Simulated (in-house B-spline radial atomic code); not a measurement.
Solving the quasi-particle equation for 6d up of Cn7+

Configuration [Rn] 5f14 6d5, highest spin, start PBE; correlation leaves out the 11 deepest shells. Computed with a B-spline radial code for spherical atoms: all electrons, scalar-relativistic (spin-free one-electron X2C), finite nucleus, each spin shell either full or empty, empty states to l = 9 with an (l + 1/2)⁻⁴ tail; G0W0 by contour deformation at full frequency.

The configuration is carried over from the isoelectronic series.

At the mean-field level ε = -96.339 eV the matrix elements are Σx = -37.601 eV, v_xc = -30.046 eV and Σc(ε) = -0.897 eV, and the slope of the correlation self-energy is dΣc/dω = -0.0414. The quasi-particle energy solves E = ε + Σx − v_xc + Σc(E).

(1) What does the linearised equation give?

(2) How does that compare with the full solution and with static screening?

Results:

(1) Z = 1/(1 − dΣc/dω) = 1/1.0414 = 0.9602. The first-order shift is Σx − v_xc + Σc(ε) = -37.601 − (-30.046) + (-0.897) = -8.452 eV, so E ≈ ε + Z × shift = -96.339 + 0.9602 × (-8.452) = -104.455 eV.

(2) Solving the equation at full frequency dependence gives E = -104.216 eV, where Σc = -0.321 eV and the weight is 0.842; the linearised value is off by 239 meV. Leaving Z out would give -104.791 eV. Static COHSEX puts -3.293 eV in place of Σc and gives -107.187 eV, 2.97 eV deeper.

Run time: the calculation behind this took 7.5 s of wall time on one thread of Arm Neoverse N1. The host was shared, so the time is rough.
